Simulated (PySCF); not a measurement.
Highest harmonic wavenumber (cm⁻¹) of eight silicon and germanium compounds: PBE-D3(BJ) beside TPSSh-D3(BJ), computed with PySCF for isolated molecules in the bases named; differences from unrounded values. The eight are the first of their class met in an unordered collection, after screening for sound electronic states; none was chosen by its value. Each level has its own optimised geometry.

```
molecule                                                     basis  TPSSh-D3(BJ)  PBE-D3(BJ)  difference
--------------------------------------------------------  --------  ------------  ----------  ----------
oxadisiletane (CH₆OSi₂), SMILES O1[SiH2][SiH2]C1          def2-SVP          3082        3005         -76
C₂H₈FNSi₂, SMILES [SiH3]/C=C(\[SiH2]N)F                   def2-SVP          3635        3576         -58
Ge(H)3(SMe) (CH6GeS), SMILES C[S][GeH3]                   def2-SVP          3156        3089         -67
F2H4SSi2, SMILES F[SiH](F)S[SiH3]                         def2-SVP          2359        2254        -105
CH₅FO₂Si₂, SMILES O[Si@]1(F)CO[SiH2]1                     def2-SVP          3832        3757         -75
Ge(H)(Br)(NH2)2 (BrGeH5N2), SMILES [NH2][GeH]([NH2])[Br]  def2-SVP          3609        3550         -59
siletan-3-ol (C3H8OSi), SMILES OC1C[SiH2]C1               def2-SVP          3765        3691         -73
CH₈O₃Si₂, SMILES O[Si]([SiH2]O)(C)O                       def2-SVP          3826        3756         -70
```

PBE-D3(BJ) lies below TPSSh-D3(BJ) in 8 and above it in 0 of the eight; the mean signed difference is -73 and the largest -105 cm⁻¹.
